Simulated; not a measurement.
All-electron atom: Ba in [Xe] 6s2.

Method: scalar-relativistic Kohn-Sham, exchange-only B88, spin-polarised, spherical densities, point nucleus; computed with a radial shooting solver on a logarithmic mesh with Libxc functionals.

Energy parts (eV):
| part | energy |
|---|---|
| total | -221322.26 |
| kinetic | 233729.89 |
| electron-nucleus | -535662.16 |
| Hartree | 85924.61 |
| exchange | -5314.60 |

Orbitals (lengths in bohr, moments of r in powers of bohr; <r^-3> diverges for s and p1/2; r(90%) holds 90 % of the orbital's charge):
orbital  occ.  eigenvalue (eV)  <r^-3>  r(90%)   <1/r>
1s          2        -37264.41       -  0.0461   60.71
2s          2        -5889.015       -   0.170   13.96
2p          6        -5280.866    7029   0.157   13.28
3s          2        -1241.868       -   0.429   5.043
3p          6        -1046.946    1382   0.435   4.784
3d         10        -763.7830   189.9   0.417   4.535
4s          2        -242.5739       -   0.969   2.084
4p          6        -179.7083   289.1    1.04   1.919
4d         10         -88.4680   31.91    1.21   1.654
5s          2         -32.6677       -    2.36  0.8041
5p          6         -17.7546   38.70    2.83  0.6764
6s          2          -2.6530       -    7.27  0.2563

The highest occupied level is 6s at -2.653 eV. Summed over all electrons, <r^2> = 99.95 bohr^2, which gives a Langevin (diamagnetic) susceptibility term of -79.2 x 10^-6 cm^3/mol. The density falls to 0.001 e/bohr^3 at r = 5.50 bohr.

Cost: the run behind this took 0.32 s of wall time on one thread (processor not recorded).
